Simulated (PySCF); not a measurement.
Cartesian coordinates in Å; atom numbers follow the order of the lines, from 1:
```xyz
14

Mo    0.1094    0.0031   -0.2180
S     0.1325    0.0066    2.3751
H    -0.7941    0.9232    2.7403
H    -0.6650   -1.0223    2.7453
C     0.1427    0.0075   -2.1946
O     0.1559    0.0098   -3.3438
C     2.1568   -0.0101   -0.2097
O     3.3000   -0.0191   -0.2461
C    -1.9312    0.0173   -0.2621
O    -3.0754    0.0264   -0.3073
C     0.1270    2.0467   -0.2356
O     0.1365    3.1908   -0.2707
C     0.0967   -2.0399   -0.2455
O     0.0887   -3.1839   -0.2841
```

Geometry: PBE0-D3(BJ)/def2-SVP; GIAO shifts from PySCF 2.14.0 with density-fitted response routines, gas phase, scalar relativity only through the core potential, averaged over equivalent atoms.

At PBE0/pcSseg-1 (def2-TZVP on Mo) (244 basis functions, 2.9 min wall time on 1 thread of an AMD EPYC, shared host):
```csv
atoms,δ (ppm)
S2,-200.6
H3/H4,2.00
C5,223.4
C7/C9/C11/C13,217.0
O6,424.4
O8/O10/O12/O14,421.3
```

Chemical shifts δ = σref − σ; ³³S (495.66 ppm) against CS2; ¹H (31.27 ppm), ¹³C (184.41 ppm) vs TMS; ¹⁷O (334.56 ppm) vs H2O, all at this level.

Predict the values at wB97X-D/pcSseg-1 (def2-TZVP on Mo) on the same geometry.

## Answers


```
         atoms  δ at wB97X-D/pcSseg-1 (def2-TZVP on Mo)  change
            S2                                   -205.2    -4.6
         H3/H4                                     1.84   -0.16
            C5                                    226.5    +3.1
 C7/C9/C11/C13                                    219.4    +2.4
            O6                                    426.0    +1.6
O8/O10/O12/O14                                    422.5    +1.2
```

Referencing at the same level of theory: CS2 for ³³S (493.71 ppm); TMS for ¹H (31.38 ppm) and ¹³C (184.54 ppm); ¹⁷O (333.19 ppm) against H2O.

The largest change is at S2 (sulfur bonded to Mo, 2 H). Cost: 244 basis functions, 2.8 min wall time on 1 thread of an AMD EPYC, shared host.

Mo is described by an effective core potential, so it has no shielding of its own here; spin–orbit effects on the atoms bonded to it, which can be large, are absent, and the values of these neighbours are rough. Unscaled 17O shifts of doubly bonded oxygen tend to come out too high, by tens of ppm or more. Experimental scales use liquid or dissolved standards, which lie at an offset from isolated H2O (liquid H2O: subtract about 36 ppm).
